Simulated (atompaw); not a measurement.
Ac (Z = 89): PAW (atompaw) pseudisation with LDA (PW92), scalar-relativistic reference atom.

* Element: Ac
* Generator: atompaw 4.2.0.5
* Type: PAW
* Functional: LDA (PW92)
* Relativity: scalar-relativistic
* Frozen core: [Xe] 4f14
* Valence charge: 21
* Reference configuration: 5d10 5f0 6s2 6p6 6d1 7s0 7p0 (charge +2)
* Partial waves: 6s (bound): rc 2.80 bohr; 7s (bound, empty): rc 3.00 bohr; 6p (bound): rc 3.00 bohr; 7p (bound, empty): rc 3.00 bohr; 5d (bound): rc 1.20 bohr; 6d (bound): rc 3.00 bohr; 5f (bound, empty): rc 3.00 bohr; 5f channel at -0.3 Ry: rc 1.85 bohr
* Local potential: bessel scheme, radius 2.50 bohr
* Core correction: smooth core density matched at 2.35 bohr
* Augmentation charge: besselshape compensation charge, radius 2.85 bohr; PAW radius 3.00 bohr; waves and projectors: custom rrkj vanderbiltortho

Does the generator finish with these settings?

No. atompaw 4.2.0.5 stopped with "atompaw: The overlap operator has at least one negative eigenvalue!": the overlap operator built from these waves and projectors is not positive definite.

Cost: the atompaw run behind this lasted 6.9 s of wall time on one thread (processor not recorded).
